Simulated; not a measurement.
Mn XXII, 4 electrons, occupied as [He] 2s2 (the NIST ground configuration). Method: scalar-relativistic Kohn-Sham, SCAN, spin-polarised, spherical densities, finite nucleus; meta-GGA in the generalised Kohn-Sham scheme; Fermi nuclear charge, rms radius 3.7057 fm; computed with a radial shooting solver on a logarithmic mesh with Libxc functionals.

Radial electron density D(r) = 4 pi r^2 rho(r):

```
   r/bohr * D(r) (the largest magnitude, 28.8, reaches the edge; | marks zero)
 0.003256 |  *
 0.003585 |  *
 0.003946 |   *
 0.004343 |   *
 0.004781 |    *
 0.005263 |     *
 0.005793 |      *
 0.006377 |       *
 0.007019 |         *
 0.007726 |          *
 0.008505 |            *
 0.009362 |              *
  0.01031 |                *
  0.01134 |                   *
  0.01249 |                     *
  0.01374 |                        *
  0.01513 |                            *
  0.01665 |                               *
  0.01833 |                                   *
  0.02018 |                                      *
  0.02221 |                                          *
  0.02445 |                                             *
  0.02691 |                                                *
  0.02963 |                                                   *
  0.03261 |                                                     *
   0.0359 |                                                      *
  0.03951 |                                                      *
  0.04349 |                                                     *
  0.04788 |                                                   *
   0.0527 |                                                *
  0.05801 |                                            *
  0.06386 |                                       *
  0.07029 |                                  *
  0.07737 |                             *
  0.08517 |                        *
  0.09375 |                   *
   0.1032 |               *
   0.1136 |             *
    0.125 |            *
   0.1376 |            *
   0.1515 |             *
   0.1668 |              *
   0.1836 |               *
   0.2021 |                *
   0.2224 |                *
   0.2448 |               *
   0.2695 |              *
   0.2967 |           *
   0.3266 |         *
   0.3595 |      *
   0.3957 |    *
   0.4356 |  *
   0.4794 | *
   0.5278 |*
   0.5809 *
   0.6395 *
   0.7039 *
   0.7748 *
   0.8529 *
```

D(r) has 2 maxima, at r = 0.0386, 0.214 bohr, and minima at 0.131 bohr, inside which lie 2.07 electrons.

Timing: the run behind this took 0.08 s of wall time on one thread (processor not recorded).
